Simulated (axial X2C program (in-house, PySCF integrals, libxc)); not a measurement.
## How the levels of EsN (f10 s0 orbitals) move with the bond length

Computed with an axial X2C code built on PySCF integrals: two-component X2C with atomic mean-field Coulomb and Gaunt terms, basis Es dyall-v3z, N dyall-av3z (cores contracted in-house). Orbitals come from Hartree–Fock averaged over the configuration Es f10 s0; CI then distributes these electrons over the f, s shells of Es.

At R = 2.183 Å:

```tsv
Ω	energy (cm⁻¹)	g∥	μ (D)	configuration
8	0	19.58	-2.95	100% f10
7	634	17.06	-2.92	100% f10
4	671	9.77	-2.94	100% f10
3	711	7.31	-2.94	100% f10
5	716	12.22	-2.94	100% f10
6	765	14.64	-2.92	100% f10
2	811	4.85	-2.93	100% f10
1	906	2.42	-2.93	100% f10
0	944	0.00	-2.92	100% f10
7	10295	16.37	-2.96	100% f10
6	10791	13.84	-2.94	100% f10
5	10943	11.60	-2.93	100% f10
4	10946	9.32	-2.94	100% f10
3	10966	6.96	-2.94	100% f10
```

g∥ is the magnitude of 2⟨Lz + ge Sz⟩ for the +Ω component. μ is positive if the N end is positive. The lowest 14 levels at most are listed.

At R = 2.270 Å:

| Ω | energy (cm⁻¹) | g∥ | μ (D) | configuration |
| --- | --- | --- | --- | --- |
| 8 | 0 | 19.58 | -3.35 | 100% f10 |
| 7 | 541 | 17.07 | -3.31 | 100% f10 |
| 4 | 592 | 9.77 | -3.34 | 100% f10 |
| 5 | 619 | 12.22 | -3.33 | 100% f10 |
| 3 | 631 | 7.31 | -3.33 | 100% f10 |
| 6 | 656 | 14.65 | -3.32 | 100% f10 |
| 2 | 717 | 4.86 | -3.33 | 100% f10 |
| 1 | 799 | 2.42 | -3.32 | 100% f10 |
| 0 | 831 | 0.00 | -3.32 | 100% f10 |
| 7 | 10326 | 16.36 | -3.35 | 100% f10 |
| 6 | 10723 | 13.85 | -3.33 | 100% f10 |
| 5 | 10862 | 11.59 | -3.32 | 100% f10 |
| 4 | 10877 | 9.31 | -3.33 | 100% f10 |
| 3 | 10904 | 6.95 | -3.33 | 100% f10 |

The lowest level lies 263 cm⁻¹ above the lowest at the first distance.

Problem. How does the gap from the lowest to the fifth level change between the two distances?

Solution. From 716 to 631 cm⁻¹, a factor of 0.88.

There is no dynamic correlation: spin–orbit spacings and, for f shells, spacings inside one term are the most reliable numbers, splittings between terms come out too wide, and energies between configurations are not reliable, so the lowest level need not be the ground state of the molecule. At most 4 roots were kept for each Ω > 0 (twice that for Ω = 0) within 2.2 eV of the lowest, so higher up levels can be missing between those listed; levels with Ω > 0 are doubly degenerate and listed once, Ω = 0 levels singly. States that fill the shells left empty in the average are placed too high.

Cost: of two timed runs behind this (inputs of 2 atoms), the shorter took 7.5 s of wall time and the longer 9.6 s, on one thread of Arm Neoverse N1. The hosts were shared with other jobs.
